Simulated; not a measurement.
Pulling on the Br1–F2 bond in BrF (multiplicity 1 held). Energies count from the point at 1.774 Å.


R- and RO- levels are restricted; in cc, def2 and unpolarised 6-31G sets they are followed outwards from rest. Active spaces are followed from rest. Of the coupled-cluster curves, these end over 12 kcal/mol above U-CCSD(T), on another limit or by the restricted method's failure: R-CCSD/cc-pVDZ. Curves can end on different states.

Cores are frozen in the correlated methods. Filled d and f shells under p-block atoms count as core.

Codes used: the program with Gaussian orbitals.

Energies in kcal/mol.

| R (Å) | R-HF/cc-pVDZ | R-CCSD/cc-pVDZ | R-CCSDT/cc-pVDZ | FIC-MRCISD+Q on CASSCF(14,8)/cc-pVDZ |
|---|---|---|---|---|
| 1.419 | 77.2 | 88.2 | 89.6 | 89.6 |
| 1.597 | 12.2 | 17.8 | 18.6 | 18.7 |
| 1.774 | 0.0 | 0.0 | 0.0 | 0.0 |
| 1.952 | 10.1 | 4.0 | 2.8 | 2.7 |
| 2.129 | 28.7 | 15.7 | 12.9 | 12.6 |
| 2.395 | 59.6 | 34.3 | 28.0 | 27.0 |
| 2.662 | 87.8 | 48.3 | 37.8 | 35.9 |
| 3.105 | 124.1 | 60.5 | 44.1 | 41.8 |
| 3.549 | 148.2 | 65.0 | 45.3 | 43.0 |
| 4.081 | 165.4 | 66.8 | 45.4 | 43.3 |
| 4.791 | 177.5 | 67.6 | 45.3 | 43.4 |
| 5.678 | 185.0 | 67.8 | 45.3 | 43.4 |
| 7.097 | 191.7 | 67.9 | 45.2 | 43.4 |

Doubts at one or more of the structures used: a restricted determinant that unrestricted orbitals would lower (R-HF/cc-pVDZ, R-CCSD/cc-pVDZ, R-CCSDT/cc-pVDZ); other coupled-cluster roots lie near (R-CCSD/cc-pVDZ, R-CCSDT/cc-pVDZ); T1 above 0.05 (R-CCSD/cc-pVDZ, R-CCSDT/cc-pVDZ).
